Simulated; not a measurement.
The numbers below are computed, except where a source is named.
Q: The berkelium ion Bk12+, 85 electrons, occupied as [Hg] 6p5 (not the ground configuration). Level of theory: scalar-relativistic Kohn-Sham, PBE, spin-polarised, spherical densities, finite nucleus; open shells are filled with parallel spins first (spin-orbit coupling, left out, can overturn this in heavy ions); Fermi nuclear charge, rms radius 5.82 fm (estimated from 0.836 A^(1/3) + 0.57 fm) (a radial shooting solver on a logarithmic mesh with Libxc functionals). Some entries of the table are withheld. Estimate them.

orbital,occ.,eigenvalue (hartree),r(max) (bohr),<1/r> (bohr^-1)
1s up,1,-4861.403,0.007360,135.2
1s down,1,-4861.400,0.007360,135.2
2s up,1,-934.8106,0.04444,31.93
2s down,1,-934.8091,0.04444,31.93
2p up,3,-763.3169,0.03857,25.86
2p down,3,-763.3145,0.03857,25.86
3s up,1,-246.4190,0.1262,11.71
3s down,1,-246.4170,0.1262,11.71
3p up,3,-199.3858,0.1303,10.02
3p down,3,-199.3837,0.1303,10.02
3d up,5,-161.7653,0.1068,9.236
3d down,5,-161.7633,0.1068,9.236
4s up,1,-70.90214,0.2802,5.133
4s down,1,-70.89911,0.2802,5.133
4p up,3,-55.54732,0.3019,4.453
4p down,3,-55.54416,0.3019,4.453
4d up,5,-41.22375,0.3044,4.022
4d down,5,-41.22032,0.3044,4.022
4f up,7,-26.49379,0.2613,3.688
4f down,7,-26.49033,0.2613,3.688
5s up,1,-22.38243,0.5720,2.381
5s down,1,-22.37529,0.5720,2.380
5p up,3,-17.40642,0.6356,2.056
5p down,3,-17.39950,0.6357,2.056
5d up,5,-12.41371,0.7037,1.765
5d down,5,-12.40413,0.7036,1.767
6s up,1,-8.93377,1.125,1.168
6s down,1,-8.89427,1.123,1.171
5f up,0,-7.58312,0.8118,1.407
5f down,0,-7.56388,0.8105,1.411
6p up,3,-7.31039,1.277,1.010
6p down,2,-7.26598,1.276,1.011
6d up,0,-5.59524,1.490,0.8563
6d down,0,-5.55516,1.492,0.8530
7s up,0,-4.73936,(1),0.6671
7s down,0,-4.71931,(2),0.6652

A: 
(1) 7s up r(max) (bohr): 2.037
(2) 7s down r(max) (bohr): 2.039

The calculation behind this took 0.17 s of wall time on one thread (processor not recorded).
